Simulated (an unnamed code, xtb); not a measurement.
One start relaxed at several levels (xtb for GFN2-xTB, else the unnamed code in def2-TZVP; the unnamed code runs restricted): C4H6S (intended: SMILES CC1=C[C@H]1S), torsions set: H6-C1-C2-C4 = 120 deg, C2-C4-S5-H11 = -60 deg.

```xyz
11

C     -0.1308     0.6348    -1.5625
C     -0.2649     0.0691    -0.1916
C     -0.6000    -1.0305     0.6962
C     -0.1607     0.1995     1.1969
S      1.5568     0.1531     1.7794
H      0.5958     0.0293    -2.1423
H      0.2298     1.6819    -1.4966
H     -1.1172     0.6144    -2.0698
H     -0.9385    -2.0486     0.8524
H     -0.9299     0.8340     1.6835
H      1.7596    -1.1369     1.2541
```
Charge 0, spin multiplicity 1.

Bonds are judged by distance (1.2 times the sum of covalent radii, 1.32 for bridging hydrogen, 1.5 where pieces are held stiffly; atoms across a flat four-ring of two O, N, S or halogen bridges, and doubly bridged s-block atoms, are not joined).

```csv
level,first stationary point,lowering from it (kcal/mol),final structure,point group,C–C bonds (Å),C–S bonds (Å),C–H bonds (Å),lowest mode (cm⁻¹),"rough cost (core-s, shared machine)"
GFN2-xTB,minimum,0.0,same bonds,C1,1.308 to 1.488,1.832,1.062 to 1.090,99,-
PBE-D3(BJ),minimum,0.0,same bonds,C1,___,___,___,___,500
```

Task: Estimate the withheld PBE-D3(BJ) entries.

Result: 
- PBE-D3(BJ), C–C bonds (Å): 1.310 to 1.492
- PBE-D3(BJ), C–S bonds (Å): 1.836
- PBE-D3(BJ), C–H bonds (Å): 1.085 to 1.102
- PBE-D3(BJ), lowest mode (cm⁻¹): 138

GFN2-xTB: Another start of this set ends 18.5 kcal/mol lower at this level (C=C/C=C/S; Cs).
PBE-D3(BJ): Another start of this set ends 25.2 kcal/mol lower at this level (C=C/C=C/S; C1).
